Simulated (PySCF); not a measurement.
**MH₃ across group 17**

Level: PBE0, basis family def2-TZVP, scalar-relativistic core potentials from Rb on and no relativity for lighter atoms.

Each entry is the lowest minimum that a search over a few typed start shapes (and spin states, where more than one is plausible) found, or that minimum re-optimised at the stated level; isomers with ligand–ligand bonds, or fragments after loss of a ligand pair, can lie lower. Open shells are unrestricted; no spin–orbit coupling; PySCF with density fitting.

```
molecule  2S+1  point group  mean bond to the central atom (Å)  lowest ω (cm⁻¹)  highest ω (cm⁻¹)  polar-tensor charge of the central atom  dipole (D)
    BrH₃     1          C2v                              1.610              934              2585                                     0.87        0.73
     IH₃     1          C2v                              1.761              835              2209                                     0.91        0.11
    AtH₃     1          C2v                              1.867              728              2094                                     1.00        0.44
```

Spin–orbit coupling can matter for AtH₃.

Left out of the table are members whose search was unfinished or whose lowest solution was spin-contaminated, unstable, very soft or bonded differently.

Time and hardware: 3 timed runs behind this (inputs of 4 atoms) took 7.2 to 11 s of wall time each, on 4 threads (processor not recorded).
